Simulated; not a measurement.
Question: All-electron atom: Pa46+ in [Ar] 3d10 4s2 4p5 4d9 4f1 (not the ground configuration). All-electron calculation, scalar-relativistic Kohn-Sham, SCAN, spin-unpolarised, spherical densities, finite nucleus; meta-GGA in the generalised Kohn-Sham scheme; Fermi nuclear charge, rms radius 5.6995 fm. Program: a radial shooting solver on a logarithmic mesh with Libxc functionals. Some entries of the table are withheld. Estimate them.

orbital  occ.  eigenvalue (hartree)  <r> (bohr)  r(max) (bohr)
1s          2             -4231.985     0.01388       0.008288
2s          2             -853.1839     0.05823        0.04909
2p          6             -724.7256     0.05410        0.04183
3s          2             -272.5130      0.1491            (1)
3p          6             -236.3968      0.1527         0.1407
3d         10             -204.8885      0.1387         0.1151
4s          2                   (2)      0.3062         0.2988
4p          5                   (3)      0.3218         0.3143
4d          9                   (4)         (5)         0.3106
4f          1                   (6)      0.2981         0.2570

Answer: 
(1) 3s r(max) (bohr): 0.1384
(2) 4s eigenvalue (hartree): -118.9203
(3) 4p eigenvalue (hartree): -106.0000
(4) 4d eigenvalue (hartree): -93.49672
(5) 4d <r> (bohr): 0.3222
(6) 4f eigenvalue (hartree): -81.81195

Timing: the run behind this took 0.09 s of wall time on one thread of Arm Neoverse V2. The host was shared with other jobs.
